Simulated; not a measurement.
C5H15MoO5⁻, that is Mo(OMe)5 with one electron more. Total charge -1; triplet. Geometry r2SCAN-D4/def2-SVP, that of the neutral doublet; atoms count from 1.

Cartesian coordinates in Å:
```
Mo 0.0574 -0.2197 -0.0962
O -0.4182 1.6544 -0.2666
C 0.3717 2.7963 -0.4466
H 1.3964 2.6364 -0.0637
H -0.0807 3.6597 0.0748
H 0.4444 3.0558 -1.5209
O 0.5809 -2.0238 0.3231
C -0.2112 -3.0997 0.7374
H -1.0064 -2.7591 1.4280
H 0.4096 -3.8573 1.2480
H -0.6962 -3.5839 -0.1324
O 1.8015 0.3624 0.3329
C 2.9248 -0.3619 0.7913
H 2.7106 -1.4415 0.8479
H 3.2124 0.0076 1.7909
H 3.7688 -0.1898 0.1014
O -0.3561 -0.5661 -1.8768
C -0.9965 0.1737 -2.8878
H -1.8989 -0.3643 -3.2235
H -0.3148 0.2858 -3.7477
H -1.2862 1.1716 -2.5136
O -1.2369 -0.3678 1.2683
C -2.1150 0.5765 1.8381
H -1.8684 0.7080 2.9060
H -3.1491 0.1980 1.7654
H -2.0440 1.5487 1.3223
```

In the def2 sets Mo takes a core potential; there is no spin–orbit coupling. The highest occupied level of the charge -1 triplet lies above zero (up to 0.77 eV). By energy differences its removal costs 0.81 eV (vertical, to the charge 0 doublet, at PBE0-D4/def2-TZVP), and other spins of that charge weren't run; self-interaction error and the lack of diffuse functions both raise the level.

Estimate the Mulliken populations from the PBE0/def2-TZVP orbitals of the program.


```json
{"atom": "Mo1", "charge (e)": "1.47", "spin (α − β)": "1.84", "d electrons": "3.83"}
{"atom": "O2", "charge (e)": "-0.61", "spin (α − β)": "0.06", "d electrons": "–"}
{"atom": "C3", "charge (e)": "-0.13", "spin (α − β)": "0.01", "d electrons": "–"}
{"atom": "H4", "charge (e)": "0.10", "spin (α − β)": "0.00", "d electrons": "–"}
{"atom": "H5", "charge (e)": "0.06", "spin (α − β)": "0.00", "d electrons": "–"}
{"atom": "H6", "charge (e)": "0.05", "spin (α − β)": "0.01", "d electrons": "–"}
{"atom": "O7", "charge (e)": "-0.58", "spin (α − β)": "0.05", "d electrons": "–"}
{"atom": "C8", "charge (e)": "-0.15", "spin (α − β)": "0.01", "d electrons": "–"}
{"atom": "H9", "charge (e)": "0.10", "spin (α − β)": "0.00", "d electrons": "–"}
{"atom": "H10", "charge (e)": "0.06", "spin (α − β)": "0.00", "d electrons": "–"}
{"atom": "H11", "charge (e)": "0.06", "spin (α − β)": "0.01", "d electrons": "–"}
{"atom": "O12", "charge (e)": "-0.60", "spin (α − β)": "-0.01", "d electrons": "–"}
{"atom": "C13", "charge (e)": "-0.15", "spin (α − β)": "0.02", "d electrons": "–"}
{"atom": "H14", "charge (e)": "0.13", "spin (α − β)": "0.00", "d electrons": "–"}
{"atom": "H15", "charge (e)": "0.07", "spin (α − β)": "0.00", "d electrons": "–"}
{"atom": "H16", "charge (e)": "0.07", "spin (α − β)": "0.00", "d electrons": "–"}
{"atom": "O17", "charge (e)": "-0.60", "spin (α − β)": "-0.02", "d electrons": "–"}
{"atom": "C18", "charge (e)": "-0.17", "spin (α − β)": "0.02", "d electrons": "–"}
{"atom": "H19", "charge (e)": "0.08", "spin (α − β)": "0.00", "d electrons": "–"}
{"atom": "H20", "charge (e)": "0.08", "spin (α − β)": "0.00", "d electrons": "–"}
{"atom": "H21", "charge (e)": "0.12", "spin (α − β)": "0.00", "d electrons": "–"}
{"atom": "O22", "charge (e)": "-0.59", "spin (α − β)": "-0.02", "d electrons": "–"}
{"atom": "C23", "charge (e)": "-0.15", "spin (α − β)": "0.02", "d electrons": "–"}
{"atom": "H24", "charge (e)": "0.08", "spin (α − β)": "0.00", "d electrons": "–"}
{"atom": "H25", "charge (e)": "0.07", "spin (α − β)": "0.00", "d electrons": "–"}
{"atom": "H26", "charge (e)": "0.12", "spin (α − β)": "0.00", "d electrons": "–"}
```
Mulliken values and Mayer orders depend strongly on the basis.

Where does the spin sit?

Summed by element: Mo 1.84, O 0.06, C 0.09, H 0.01, of 2 unpaired in all. Largest on single atoms: Mo1 1.84, O2 0.06, O7 0.05.

And the Mayer bond orders between bonded heavy atoms (over 0.3)?

Mo1–O2 0.67 (1.94 Å); Mo1–O7 0.73 (1.92 Å); Mo1–O12 0.77 (1.89 Å); Mo1–O17 0.77 (1.86 Å); Mo1–O22 0.78 (1.89 Å); O2–C3 1.07 (1.40 Å); O7–C8 1.08 (1.40 Å); O12–C13 1.02 (1.41 Å); O17–C18 1.03 (1.41 Å); O22–C23 1.02 (1.41 Å).
